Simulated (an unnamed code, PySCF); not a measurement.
Gas-phase reaction 2 R1 → P1, each structure at its B3LYP-D3(BJ)/def2-SVP stationary point, reached from a drawn start (curvature not checked).
R1: AlCl3 (SMILES [Cl][Al]([Cl])[Cl]), charge 0, multiplicity 1.
P1, Al2Cl6 (SMILES [Cl][Al-]1([Cl])[Cl+][Al-]([Cl])([Cl])[Cl+]1) (charge 0, multiplicity 1, Z-matrix in Å and degrees):
```
Al
Cl 1 2.0884
Cl 1 2.0884 2 122.76
Cl 1 2.2923 2 109.67 3 130.92
Cl 1 2.2923 2 109.67 4 98.16
Al 5 2.2923 1 89.27 2 -111.22
Cl 6 2.0884 5 109.67 1 111.22
Cl 6 2.0884 7 122.77 5 -130.92
```

P less R. No zero-point or thermal terms.

Frozen-core correlation throughout. CBS(a, b) extrapolates the correlation energy as X⁻³ and adds the Hartree–Fock energy of set b.

Codes used: unnamed code (Gaussian basis) for Hartree–Fock, density functionals and correlated methods; PySCF for the D3/D4 terms. All values are computed, each at the level named.

PBE/def2-TZVPP gives -27.26 kcal/mol for the reaction energy.

**Question.** Predict the shift from PBE, with its sign, for: PBE-D3(BJ)/def2-TZVPP, r2SCAN/def2-TZVPP, B3LYP/def2-TZVPP, wB97M-V/def2-TZVPP, MP2/CBS(cc-pV(T+d)Z, cc-pV(Q+d)Z), MP2/CBS(cc-pV(T+d)Z, cc-pV(Q+d)Z) + ΔCCSD(T)/cc-pV(T+d)Z.

**Answer.** PBE-D3(BJ)/def2-TZVPP -4.50; r2SCAN/def2-TZVPP -3.71; B3LYP/def2-TZVPP 4.91; wB97M-V/def2-TZVPP -5.03; MP2/CBS(cc-pV(T+d)Z, cc-pV(Q+d)Z) -6.02; MP2/CBS(cc-pV(T+d)Z, cc-pV(Q+d)Z) + ΔCCSD(T)/cc-pV(T+d)Z -4.24 kcal/mol. 1 of 6 lie above PBE; the widest gap is to MP2/CBS(cc-pV(T+d)Z, cc-pV(Q+d)Z).

The unnamed code is an electronic-structure program.
